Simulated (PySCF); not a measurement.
Hirshfeld charges from PBE0/pcSseg-1 densities (PySCF) at GFN2-xTB geometries, gas phase, one conformer each. Species are given as SMILES. The Hirshfeld scheme divides the density at each point in proportion to the densities of the neutral, spherically averaged free atoms.

(1) Rank these species by the lowest charge on any of their atoms, lowest value first.
A. `FC1=CC=CC=C1Cl`
B. `C[C@H](Cl)C(C)C`
C. `C1=C[C@H]2C=C[C@@H]1O2`
D. `[SiH3][C@@H]1C=CO[SiH2]1`
E. `P#CC1=CC=C(Cl)C=C1`

(2) For each of these, name the hydrogen and the heavy atom of highest charge and the atom of lowest charge, and give the mean charge of the hydrogens: `[F:1][c:2]1[cH:3][cH:4][cH:5][cH:6][c:7]1[Cl:8]`; `[CH3:1][CH:2]([CH3:3])[C@H:4]([CH3:5])[Cl:6]`; `[CH3:1][c:2]1[cH:3][p:4][c:5]([Cl:6])[p:7][c:8]1[CH3:9]`; `[SiH3:1][C@@H:2]1[CH:3]=[CH:4][O:5][SiH2:6]1`; `[N:1]#[C:2][c:3]1[cH:4][n:5][cH:6][cH:7][p:8]1`; `[P:1]#[C:2][c:3]1[cH:4][cH:5][c:6]([Cl:7])[cH:8][cH:9]1`; `[CH:1]1=[CH:2][C@H:3]2[CH:4]=[CH:5][C@@H:6]1[O:7]2`; `[CH3:1][c:2]1[cH:3][nH:4][n:5][c:6]1[C:7]#[N:8]`.

Results:

(1) D (-0.219 e), C (-0.157 e), B (-0.126 e), E (-0.096 e), A (-0.078 e).

(2) 
```
                  SMILES                           H of highest charge  its q (e)           heavy atom of highest charge  its q (e)      atom of lowest charge  its q (e)  mean q of all H (e)
             Fc1ccccc1Cl                   H on C3 (aromatic hydrogen)     +0.061               C2 (aromatic C–F carbon)     +0.080         F1 (aryl fluorine)     -0.078               +0.058
         CC(C)[C@H](C)Cl          H on C5 or H on C3 (methyl hydrogen)     +0.046                   C4 (sp3 C–Cl carbon)     +0.020   C1 or C5 (methyl carbon)     -0.126               +0.039
          Cc1cpc(Cl)pc1C          H on C9 or H on C1 (methyl hydrogen)     +0.050    P4 or P7 (phosphorus bonded to 2 C)     +0.092  C9 (benzylic-type carbon)     -0.118               +0.048
[SiH3][C@@H]1C=CO[SiH2]1                    H on C4 (vinylic hydrogen)     +0.060             Si6 (oxygen-bound silicon)     +0.418    O5 (silyl ether oxygen)     -0.219               -0.029
             N#Cc1cnccp1                   H on C4 (aromatic hydrogen)     +0.063          P8 (phosphorus bonded to 2 C)     +0.184      N1 (nitrile nitrogen)     -0.208               +0.060
         P#Cc1ccc(Cl)cc1        H on C9 or H on C4 (aromatic hydrogen)     +0.059            P1 (phosphorus bonded to C)     +0.032  C2 (triply bonded carbon)     -0.096               +0.058
  C1=C[C@H]2C=C[C@@H]1O2  H on C3, H on C6, H on C1, H on C2 or 2 more     +0.055  C3 or C6 (sp3 carbon bound to oxygen)     +0.039   O7 (cyclic ether oxygen)     -0.157               +0.055
          Cc1c[nH]nc1C#N                        H on N4 (N–H hydrogen)     +0.170                    C7 (nitrile carbon)     +0.078      N8 (nitrile nitrogen)     -0.214               +0.079
```

'Or' marks atoms within 0.002 e of each other.

Run times: 8 timed runs behind this (PBE0/pcSseg-1 NMR shielding; inputs of 11 to 17 atoms) took 16 to 48 s of wall time each (median 30 s), on one thread of various Arm Neoverse processors (where recorded). Some hosts were shared with other jobs.
